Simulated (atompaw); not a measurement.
## Logarithmic derivatives: tantalum, PAW (atompaw)

tantalum (Ta), PAW, made with atompaw 4.2.0.5 (PBE, scalar-relativistic). Core [Kr] 4d10 4f14, reference 5s2 5p6 5d3 6s1.5 6p0 (charge +0.5). Waves: 5s (bound): rc 1.65 bohr; 6s (bound): rc 1.80 bohr; 5p (bound): rc 1.35 bohr; 6p (bound, empty): rc 2.60 bohr; 5d (bound): rc 2.45 bohr; 5d channel at -0.01 Ry: rc 2.60 bohr. Local part: troulliermartins scheme with l = 3 at 0.5 Ry, radius 2.15 bohr. Core correction: smooth core density matched at 2.60 bohr. Augmentation charge: sinc compensation charge, radius 2.00 bohr; PAW radius 2.60 bohr; waves and projectors: custom rrkj gramschmidtortho.

The phase is arctan(r·u′/u) with u = r·R(r), unwrapped; energies in Ry, scanned from -8 to 5 Ry. A pole is an energy at which the radial function vanishes at the test radius. The pseudo phase is shifted by a multiple of π to meet the all-electron one at the reference energy, and phase errors are pseudo minus all-electron; the curves can meet again beyond the range given. Levels narrower than the energy grid can be missing from the lists of poles.

| channel | radius (bohr) | reference energy (Ry) | poles, all-electron | poles, pseudo | unbroken range about the reference energy with phases within 0.05 rad | phase error 1 Ry above the reference energy (rad) |
| --- | --- | --- | --- | --- | --- | --- |
| s | 2.61 | -0.62 | -5.59, 2.21 | -5.59, 1.78, 4.05 | below 1.9 | -0.008 |
| p | 2.61 | -0.29 | -3.03, 3.92 | -3.03, 2.49 | below 0.5 | -0.100 |
| d | 2.61 | -0.51 | 0.21 | 0.21, 0.84 | below 0.6 | -0.008 |

Phases in the d channel:

| E (Ry) | all-electron | pseudo |
| --- | --- | --- |
| -8.00 | 1.431 | 1.428 |
| -7.76 | 1.429 | 1.426 |
| -7.52 | 1.427 | 1.423 |
| -7.28 | 1.424 | 1.420 |
| -7.04 | 1.422 | 1.418 |
| -6.80 | 1.419 | 1.415 |
| -6.56 | 1.416 | 1.412 |
| -6.32 | 1.413 | 1.408 |
| -6.08 | 1.409 | 1.405 |
| -5.84 | 1.405 | 1.401 |
| -5.60 | 1.402 | 1.397 |
| -5.36 | 1.397 | 1.393 |
| -5.12 | 1.393 | 1.388 |
| -4.88 | 1.388 | 1.383 |
| -4.64 | 1.383 | 1.377 |
| -4.40 | 1.377 | 1.371 |
| -4.16 | 1.370 | 1.365 |
| -3.92 | 1.363 | 1.357 |
| -3.68 | 1.355 | 1.349 |
| -3.44 | 1.345 | 1.340 |
| -3.20 | 1.335 | 1.329 |
| -2.96 | 1.322 | 1.316 |
| -2.72 | 1.307 | 1.302 |
| -2.48 | 1.289 | 1.284 |
| -2.24 | 1.267 | 1.261 |
| -2.00 | 1.237 | 1.232 |
| -1.76 | 1.197 | 1.191 |
| -1.52 | 1.137 | 1.131 |
| -1.28 | 1.037 | 1.032 |
| -1.04 | 0.837 | 0.833 |
| -0.80 | 0.320 | 0.316 |
| -0.56 | -0.689 | -0.689 |
| -0.32 | -1.234 | -1.234 |
| -0.08 | -1.446 | -1.446 |
| 0.16 | -1.555 | -1.555 |
| 0.40 | -1.625 | -1.629 |
| 0.64 | -1.678 | -1.712 |
| 0.88 | -1.724 | -4.767 |
| 1.12 | -1.769 | -4.847 |
| 1.36 | -1.815 | -4.887 |
| 1.60 | -1.869 | -4.920 |
| 1.84 | -1.935 | -4.953 |
| 2.08 | -2.025 | -4.988 |
| 2.32 | -2.156 | -5.026 |
| 2.56 | -2.365 | -5.069 |
| 2.80 | -2.719 | -5.120 |
| 3.04 | -3.240 | -5.183 |
| 3.28 | -3.736 | -5.262 |
| 3.52 | -4.055 | -5.365 |
| 3.76 | -4.243 | -5.503 |
| 4.00 | -4.360 | -5.691 |
| 4.24 | -4.439 | -5.941 |
| 4.48 | -4.496 | -6.246 |
| 4.72 | -4.539 | -6.561 |
| 4.96 | -4.573 | -6.833 |

Cost: the atompaw run behind this needed 23 s (wall time) on one thread (processor not recorded).
